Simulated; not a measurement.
The numbers below are computed, except where a source is named.
All-electron atom: Np V in [Rn] 5f3. Level of theory: Dirac Kohn-Sham, LDA (Slater exchange, VWN5 correlation), spin-unpolarised, spherical densities, finite nucleus; open shells are shared between the two j in proportion to 2j + 1; Fermi nuclear charge, rms radius 5.7436 fm (a radial shooting solver on a logarithmic mesh with Libxc functionals).

Radial electron density D(r) = 4 pi r^2 rho(r):

```
   r/bohr * D(r) (the largest magnitude, 178, reaches the edge; | marks zero)
 0.001502 |           *
  0.00202 |                *
 0.002694 |                       *
 0.003622 |                              *
  0.00487 |                                     *
 0.006496 |                                          *
 0.008733 |                                            *
  0.01174 |                                          *
  0.01566 |                                       *
  0.02105 |                                       *
  0.02831 |                                               *
  0.03776 |                                                      *
  0.05076 |                                                    *
   0.0677 |                                            *
  0.09102 |                                                *
   0.1224 |                                                     *
   0.1632 |                                        *
   0.2195 |                                 *
    0.295 |                                      *
   0.3935 |                          *
   0.5291 |             *
   0.7113 |           *
   0.9487 |      *
    1.276 |   *
    1.701 | *
    2.287 |*
    3.075 *
    4.102 *
    5.514 *
```

D(r) has 4 maxima, at r = 0.00866, 0.0416, 0.116, 0.286 bohr, and minima at 0.0178, 0.0733, 0.206 bohr, inside which lie 2.08, 10.93, 30.24 electrons.

Time and hardware: the calculation behind this took 0.19 s on one thread (processor not recorded).
